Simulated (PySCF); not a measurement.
**Relativistic effects on the NMR shieldings of SMILES IC1CCCCC1, C₆H₁₁I**

Mapped SMILES: `[I:1][CH:2]1[CH2:3][CH2:4][CH2:5][CH2:6][CH2:7]1`; H(Xn) means a hydrogen on atom n. Ha(C3), Ha(C4), Ha(C5), Ha(C6), Ha(C7) are cis to I1 on the ring; Hb(C3), Hb(C4), Hb(C5), Hb(C6), Hb(C7) are trans to I1 on the ring.

[PySCF integrals, density fitting: GIAO shieldings; PBE0/pcJ-1 (dyall-v2z on I), gas phase, finite nuclei, structure from PBE0-D3(BJ)/def2-SVP]

Equivalent atoms are averaged.

Isotropic shieldings, without relativity:
```
        atoms  σ (ppm)
           I1     3576
           C2    131.0
        C3/C7    140.9
        C4/C6    152.6
           C5    156.8
        H(C2)    27.75
Ha(C3)/Ha(C7)    29.68
Hb(C3)/Hb(C7)    29.28
Hb(C4)/Hb(C6)    30.10
Ha(C4)/Ha(C6)    29.72
       Hb(C5)    29.89
       Ha(C5)    30.18
```

**Question.** How do these values change with scalar relativity and with spin–orbit coupling?

**Answer.** 
```tsv
atoms	place against the nearest atom past Zn	scalar change	spin change	σ, full (ppm)
I1	itself	-87	+1342	4832
C2	bonded	-4.1	+29.3	156.2
C3/C7	2 bonds away	0.0	+1.1	142.0
C4/C6	3 bonds away	-0.1	+1.3	153.8
C5	4 bonds away	-0.1	+1.5	158.3
H(C2)	2 bonds away	-0.09	-0.42	27.24
Ha(C3)/Ha(C7)	3 bonds away	-0.01	-0.07	29.59
Hb(C3)/Hb(C7)	3 bonds away	-0.01	-0.13	29.14
Hb(C4)/Hb(C6)	4 bonds away	-0.01	+0.03	30.12
Ha(C4)/Ha(C6)	4 bonds away	-0.02	+0.20	29.90
Hb(C5)	5 bonds away	0.00	-0.17	29.72
Ha(C5)	5 bonds away	0.00	-0.01	30.17
```

Scalar change: spin-free X2C less non-relativistic. Spin change: spin–orbit X2C less spin-free X2C; at a heavy nucleus it also holds the spin-dependent field terms, which shield all compounds of the element alike (a few ppm at F already). Among H and C the largest spin change is at C2 (bonded): shielded by 29.3 ppm, so its chemical shift falls against a spin-free estimate.

**Question.** How much does spin–orbit coupling lower the total energy, and what happens to the HOMO–LUMO gap?

**Answer.** With screened-nuclear spin–orbit coupling the energy falls by 33.6 eV, nearly all of it in the cores of the heavy atoms; the gap goes from 6.38 to 6.09 eV.

Cost: 3 timed runs behind this (PBE0/pcJ-1 I:dyall-v2z NMR shielding; inputs of 18 atoms) needed 3.1 to 11 min of wall time each, on one thread of Intel Xeon Platinum 8259CL. The hosts were shared with other jobs, which can slow a run.
